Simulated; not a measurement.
Reactions of `[AlH2][O]B1CC1`.

Gas-phase electronic energies from the program, PBE0-D4/def2-TZVP geometries. CCSD(T)/CBS adds triple-zeta CCSD(T) − MP2 to the extrapolated MP2 energy (def2 sets, frozen cores). This one scheme is used for every species, atoms too. DFT in def2-TZVPP. Open shells (•) are unrestricted, without spin–orbit coupling. Spin–orbit coupling would lower the free atoms: a little for Al, B, C, O. Bonds to As, Br, Se are less sure, by a few kJ/mol each and by 10 to 20 or more in all where they break to atoms, as the def2 sets lack core-valence functions. Scalar relativity is left out up to krypton. Each species was taken in one conformer, which may not be the lowest. Close contacts that the SMILES don't draw, and that count in the energies: Al···N 2.27 Å in `BNC[CH2][AlH2]`.

```
                                                                   reaction  CCSD/CBS(def2) (kJ/mol)  B2PLYP (kJ/mol)  CCSD(T)/CBS(def2) (kJ/mol)
                    `[AlH2][O]B1CC1` + `BNCC` → `BNC[CH2][AlH2]` + `OB1CC1`                      144              152                         139
           `[AlH2][O]B1CC1` + `[SiH3][SeH]` → `[AlH2][Se][SiH3]` + `OB1CC1`                       13               19                          10
                             `[AlH2][O]B1CC1` → Al• + B• + 2 C• + 6 H• + O•                     4164             4195                        4219
`[AlH2][O]B1CC1` + `O[SiH](O)[SiH3]` → `O[SiH]([SiH3])[O][AlH2]` + `OB1CC1`                      -18              -17                         -18
                           `[AlH2][O]B1CC1` + H₂O → `OB1CC1` + `[OH][AlH2]`                        8                2                           7
                           `[AlH2][O]B1CC1` + H–F → `FB1CC1` + `[OH][AlH2]`                        9                3                          10
                          `[AlH2][O]B1CC1` + HBr → `BrB1CC1` + `[OH][AlH2]`                       48               50                          45
    `[AlH2][O]B1CC1` + `C[AsH]C[SiH3]` → `C[AsH]B1CC1` + `[AlH2][O]C[SiH3]`                      191              189                         189
          `[AlH2][O]B1CC1` + `N=C[SiH3]` → `[AlH2]/[N]=C\[SiH3]` + `OB1CC1`                       67               61                          64
        `[AlH2][O]B1CC1` + `O[SiH](O)Br` → `O[SiH](Br)[O][AlH2]` + `OB1CC1`                      -22              -21                         -22
```

Largest T1 diagnostic: 0.018, for Al•.

Wall times of runs on species here (2 to 14 atoms): PBE0-D4/def2-TZVPP single point (21 runs), 0.15 to 6 s each on 2 to 4 threads, plus one NVIDIA H100 GPU for one of the runs; PBE0-D4/def2-TZVP relaxation (21 runs), 0.76 s to 1.7 min each on 2 to 4 threads, plus one NVIDIA H100 GPU for 2 of the runs; PBE0-D4/def2-TZVP vibrational analysis (17 runs), 0.8 s to 3.7 min each on 2 to 4 threads, plus one NVIDIA H100 GPU for one of the runs; CCSD(T)/def2-TZVPP single point (21 runs), 0.25 s to 9.1 min each on 2 to 4 threads, plus one NVIDIA H100 GPU for 2 of the runs. They ran on various AMD EPYC and Arm Neoverse processors (where recorded). Some hosts and some GPUs were shared with other jobs. The program was a development build.
